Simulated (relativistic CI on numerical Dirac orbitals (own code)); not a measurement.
# Level scheme of Bh XL

These numbers are calculated, not measured: Dirac-Coulomb-Breit CI, separate exchange-only KLI orbitals for each configuration, a model potential for QED, unscaled Slater integrals (own radial code, finite nucleus).

Configuration list (outside the closed core [Kr] 4d10 4f14): 5s2.5p6, 5s2.5p5.5d, 5s2.5p5.5f, 5s.5p6.5d, 5s2.5p5.5g, 5s.5p6.5f, 5s2.5p5.6s, 5s.5p6.5g, 5p6.5d2, 5p5.5d3, 5p5.5d2.5f, 5p5.5d2.5g, 5p5.5d2.6s. Double excitations out of closed p, d and f shells are left out; levels of such configurations are missing from the list, as are those of other unlisted configurations, and high levels can miss mixing partners.

```csv
No.,Configuration,Term,J,E (10³ cm⁻¹),%,jj configuration (%)
1,5s2.5p6,1S,0,0.0,100,closed (100)
2,5s2.5p5.5d,3P°,0,1165.5,100,5p3/2^3 5d3/2 (100)
3,5s2.5p5.5d,3P°,1,1202.7,68,5p3/2^3 5d3/2 (96)
4,5s2.5p5.5d,3F°,3,1216.9,55,5p3/2^3 5d3/2 (100)
5,5s2.5p5.5d,3D°,2,1225.8,54,5p3/2^3 5d3/2 (100)
6,5s2.5p5.5d,3F°,4,1448.6,100,5p3/2^3 5d5/2 (100)
7,5s2.5p5.5d,1D°,2,1465.8,47,5p3/2^3 5d5/2 (100)
8,5s2.5p5.5d,3D°,3,1501.0,70,5p3/2^3 5d5/2 (100)
9,5s2.5p5.5d,1P°,1,1626.2,56,5p3/2^3 5d5/2 (95)
10,5s2.5p5.5d,3F°,2,2725.5,73,5p1/2 5p3/2^4 5d3/2 (100)
11,5s2.5p5.5d,3D°,1,2845.1,44,5p1/2 5p3/2^4 5d3/2 (99)
12,5s2.5p5.5f,3D,1,2988.6,98,5p3/2^3 5f5/2 (98)
13,5s2.5p5.5d,3P°,2,2988.7,46,5p1/2 5p3/2^4 5d5/2 (100)
14,5s2.5p5.5d,3F°,3,3003.2,43,5p1/2 5p3/2^4 5d5/2 (100)
15,5s2.5p5.5f,3D,2,3025.8,67,5p3/2^3 5f5/2 (85)
16,5s2.5p5.5f,3G,4,3037.5,56,5p3/2^3 5f5/2 (100)
17,5s2.5p5.5f,3F,3,3055.2,54,5p3/2^3 5f5/2 (98)
18,5s2.5p5.5f,3G,5,3087.3,100,5p3/2^3 5f7/2 (100)
19,5s2.5p5.5f,1F,3,3104.6,49,5p3/2^3 5f7/2 (98)
20,5s2.5p5.5f,3F,4,3132.3,69,5p3/2^3 5f7/2 (100)
21,5s2.5p5.5f,1D,2,3157.1,64,5p3/2^3 5f7/2 (85)
22,5s2.5p5.6s,3P°,2,3612.8,100,5p3/2^3 6s (100)
23,5s2.5p5.6s,1P°,1,3629.5,66,5p3/2^3 6s (100)
24,5s.5p6.5d,3D,1,3641.2,98,5s 5d3/2 (98)
25,5s.5p6.5d,3D,2,3656.3,68,5s 5d3/2 (97)
26,5s.5p6.5d,3D,3,3882.2,98,5s 5d5/2 (98)
27,5s.5p6.5d,1D,2,3930.8,70,5s 5d5/2 (98)
28,5s2.5p5.5g,3F°,2,4554.5,99,5p3/2^3 5g7/2 (99)
29,5s2.5p5.5f,3G,3,4558.8,73,5p1/2 5p3/2^4 5f5/2 (100)
30,5s2.5p5.5g,3F°,3,4576.3,76,5p3/2^3 5g7/2 (52)
31,5s2.5p5.5g,3H°,6,4583.1,100,5p3/2^3 5g9/2 (100)
32,5s2.5p5.5g,3H°,5,4586.0,56,5p3/2^3 5g7/2 (100)
33,5s2.5p5.5g,3G°,4,4603.4,45,5p3/2^3 5g9/2 (81)
34,5s2.5p5.5f,3F,2,4604.5,44,5p1/2 5p3/2^4 5f5/2 (100)
35,5s2.5p5.5g,1G°,4,4612.5,53,5p3/2^3 5g7/2 (81)
36,5s2.5p5.5g,3G°,5,4625.4,69,5p3/2^3 5g9/2 (100)
37,5s2.5p5.5g,1F°,3,4629.3,59,5p3/2^3 5g9/2 (53)
38,5s2.5p5.5f,3D,3,4636.7,53,5p1/2 5p3/2^4 5f7/2 (99)
39,5s2.5p5.5f,3G,4,4638.0,40,5p1/2 5p3/2^4 5f7/2 (100)
40,5s2.5p5.6s,3P°,0,5147.0,100,5p1/2 5p3/2^4 6s (100)
41,5s2.5p5.6s,3P°,1,5153.7,66,5p1/2 5p3/2^4 6s (100)
42,5s.5p6.5f,3F°,2,5469.6,99,5s 5f5/2 (99)
43,5s.5p6.5f,3F°,3,5472.8,75,5s 5f5/2 (95)
44,5s.5p6.5f,3F°,4,5524.1,98,5s 5f7/2 (98)
45,5s.5p6.5f,1F°,3,5556.9,76,5s 5f7/2 (96)
```

Energies count from the lowest computed level; ° marks odd parity. Filled j subshells are mostly left out of the jj labels.

The mean weight of the leading LS term, summed over parents, in these 45 levels is 71 %, and that of the leading jj configuration (from the same eigenvectors) 95 %, so jj coupling describes them better and the LS labels are nominal.

At this charge energies of transitions that change n are usually good to better than 1 %, and those within a shell (Δn = 0) to a few per cent.

LS names give the leading component of a level, which can be under half, so a name can repeat, a term be missing and a line seem to break the LS rules.

Run time: the run behind this took 2.2 s on one thread of Arm Neoverse N1. The host was shared with other jobs, which can slow a run.
